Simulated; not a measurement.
Reactions of AlFH4SSi, SMILES `[F][Al]([SiH3])[SH]`.

Calculated with an electronic-structure code (gas phase, PBE0-D4/def2-TZVP geometries, no zero-point term in ΔE). CBS: MP2 limit from def2 TZ/QZ plus the TZ coupled-cluster correction, frozen cores. This one scheme is used for every species. Functionals use def2-TZVPP. For Ge outer-core shells are correlated without core-valence functions, which leaves a few kJ/mol of doubt a bond. Scalar relativity is left out up to krypton. One conformer a species, not always the lowest. Close contacts that the SMILES don't draw, and that count in the energies: H···Al 1.92 Å in `[SiH3][CH]1[AlH][GeH2]1`.

```csv
reaction,CCSD/CBS(def2) (eV),ωB97M-V (eV),MP2/CBS(def2) (eV)
`[F][Al]([SiH3])[SH]` + `[F][Al]([F])[Cl]` → `[F][Al]([SH])[Cl]` + `[F][Al]([F])[SiH3]`,-0.09,-0.10,-0.09
`[F][Al]([SiH3])[SH]` + `N[Si](N)(O)[SiH3]` → `N[Si](O)([SiH3])[SiH3]` + `[NH2][Al]([F])[SH]`,-0.02,-0.02,-0.05
`[F][Al]([SiH3])[SH]` + `C[CH]1[AlH][GeH2]1` → `[CH3][Al]([F])[SH]` + `[SiH3][CH]1[AlH][GeH2]1`,-1.01,-1.12,-1.19
`[F][Al]([SiH3])[SH]` + `CCC(C)CC` → `C[CH2][Al]([F])[SiH3]` + `CCC(C)S`,1.39,1.34,1.38
`[F][Al]([SiH3])[SH]` + `CC(=N)S` → `N=C([SiH3])S` + `[CH3][Al]([F])[SH]`,-0.07,-0.13,-0.16
`[F][Al]([SiH3])[SH]` + `C[O][GeH]([OH])[Cl]` → `C[O][GeH]([Cl])[O][SiH3]` + `[F][AlH][SH]`,-0.99,-0.99,-1.05
`[F][Al]([SiH3])[SH]` + `CS[Si]S` → `C[S][Al]([F])[SiH3]` + `S[Si]S`,0.12,0.12,0.14
`[F][Al]([SiH3])[SH]` + `CN[SiH2]O` → `CN([SiH3])[SiH2]O` + `[F][AlH][SH]`,-0.45,-0.48,-0.55
`[F][Al]([SiH3])[SH]` + `NCO[SiH3]` → `[F][Al]([SH])[O][SiH3]` + `NC[SiH3]`,-2.00,-1.94,-2.10
`[F][Al]([SiH3])[SH]` + `N[SiH](N)F` → `N[SiH](N)[SiH3]` + `[F][Al]([F])[SH]`,0.08,0.10,0.03
```

(1) Give the CCSD(T)/CBS values in the same order. (An estimate is asked.)

Largest T1 diagnostic: 0.015, for `S[Si]S`.

## Answers

(1) The program gave: -0.09, -0.02, -1.05, 1.37, -0.09, -0.96, 0.13, -0.44, -1.96, 0.07 eV.

Wall-clock times of runs on species here (4 to 20 atoms): PBE0-D4/def2-TZVPP single point (29 runs), 1.1 to 10 s each on 2 to 4 threads, plus one NVIDIA H100 GPU for 5 of the runs; PBE0-D4/def2-TZVP vibrational analysis (19 runs), 12 s to 4.3 min each on 2 to 4 threads. They ran on various AMD EPYC, Arm Neoverse and Intel Xeon processors (where recorded). Some hosts and some GPUs were shared, and the program was a development build.
